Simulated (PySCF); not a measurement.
**Calculated NMR data**

Calculated, not measured (PySCF 2.14): geometry from GFN2-xTB, NMR shieldings at PBE0/pcSseg-1/GIAO. Non-relativistic, a single conformation, one averaged value for each set of equivalent atoms, no solvent model.

Referencing at the same level of theory: 1H (31.72 ppm) and 13C (186.93 ppm) against TMS. Splittings of carbon signals by F and P are missing where no couplings were computed. Where no couplings were computed, multiplicities follow the n + 1 count of equivalent neighbours, and m marks all less simple cases (inequivalent or close neighbours, rings, F or P nearby). Shifts are as computed. Against solution values, carbons near 30 ppm lie about +3 ppm off and those near 130 ppm about +5 ppm. Of 1211 compounds with measured shifts, 218 miss one by over three times the rms of a fit or turn the order of signals round; such compounds aren't used in these exercises.

**1.** SMILES C#CC1=C(F)C(=O)OC1, C$_{6}$H$_{3}$FO$_{2}$. 1H NMR (600 MHz, computed): δ 4.83 (s, 2H), 3.77 (s, 1H). 13C{1H} NMR (computed): δ 168.3 (C), 166.5 (C), 125.2 (C), 107.8 (CH), 75.2 (C), 69.9 (CH2).

**2.** SMILES C[SiH](C)n1ncc([SiH3])n1, C$_{4}$H$_{11}$N$_{3}$Si$_{2}$. 1H NMR (600 MHz, computed): δ 8.09 (s, 1H), 5.57 (sept, 1H), 4.56 (s, 3H), 0.61 (d, 6H). 13C{1H} NMR (computed): δ 149.6 (CH), 141.1 (C), -1.4 (CH3).

Cost: of two timed runs behind this (PBE0/pcSseg-1 NMR shielding; inputs of 12 to 20 atoms), the shorter took 15 s of wall time and the longer 2 min, on one thread of Intel Xeon 6975P-C (where recorded). Some hosts were shared, so the times are rough.
